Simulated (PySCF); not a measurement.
Geometry:
```tsv
atom	x (Å)	y (Å)	z (Å)
C1	2.992	-0.177	-0.124
C2	1.673	0.496	0.245
Si3	0.166	-0.250	-0.601
C4	-0.329	-1.954	0.006
C5	-1.565	-1.840	0.540
C6	-2.191	-0.501	0.516
C7	-1.476	0.497	-0.047
C8	-1.915	1.906	-0.214
F9	-0.823	2.749	-0.253
H10	3.849	0.314	0.362
H11	3.007	-1.236	0.180
H12	3.174	-0.148	-1.211
H13	1.683	1.567	-0.017
H14	1.498	0.452	1.333
H15	0.332	-0.186	-2.088
H16	0.214	-2.902	0.003
H17	-2.108	-2.677	0.993
H18	-3.191	-0.361	0.947
H19	-2.464	2.033	-1.165
H20	-2.577	2.232	0.607
```

Geometry: PBE0-D3(BJ)/def2-SVP; GIAO shifts from PySCF 2.14, gas phase, non-relativistic, averaged over equivalent atoms.

At wB97X-D/pcSseg-1 (215 basis functions, 93 s wall time on 1 thread of an Arm Neoverse N1, shared host):
```
      atoms  δ (ppm)
         C5    156.9
         C7    154.6
         C6    145.0
         C4    137.7
         C8     86.3
         C1     11.1
         C2      5.7
        Si3     -7.7
         F9   -230.0
        H17     7.03
        H18     6.53
        H16     6.45
        H19     5.34
        H20     5.28
        H15     4.65
H10/H11/H12     1.16
        H13     1.09
        H14     0.50
```

References, each an isolated molecule treated in the same way: 13C (σ = 184.54 ppm), 29Si (σ = 352.93 ppm), 1H (σ = 31.38 ppm) against TMS; 19F (σ = 187.16 ppm) against CFCl3.

Question: Estimate the result of repeating the calculation with PBE0/pcSseg-1.

Answer: 
```csv
atoms,δ at PBE0/pcSseg-1,change
C5,156.0,-0.9
C7,154.5,-0.1
C6,144.2,-0.8
C4,137.4,-0.3
C8,86.7,+0.4
C1,11.3,+0.2
C2,6.7,+1.0
Si3,-8.5,-0.8
F9,-236.0,-6.0
H17,7.07,+0.04
H18,6.57,+0.04
H16,6.48,+0.03
H19,5.45,+0.11
H20,5.34,+0.06
H15,4.69,+0.04
H10/H11/H12,1.18,+0.02
H13,1.17,+0.08
H14,0.58,+0.08
```

Shifts are taken against calculated references (same method and geometry level): TMS for 13C (σ = 184.41 ppm), 29Si (σ = 351.99 ppm), 1H (σ = 31.27 ppm); 19F (σ = 177.25 ppm) vs CFCl3.

The largest change is at F9 (fluorine on an sp3 carbon). Cost: 215 basis functions, 75 s wall time on 1 thread of an Arm Neoverse N1, shared host. The order of the carbon signals is the same at both levels.

Unscaled 19F shifts against computed CFCl3 carry errors that often reach 10 to 50 ppm.
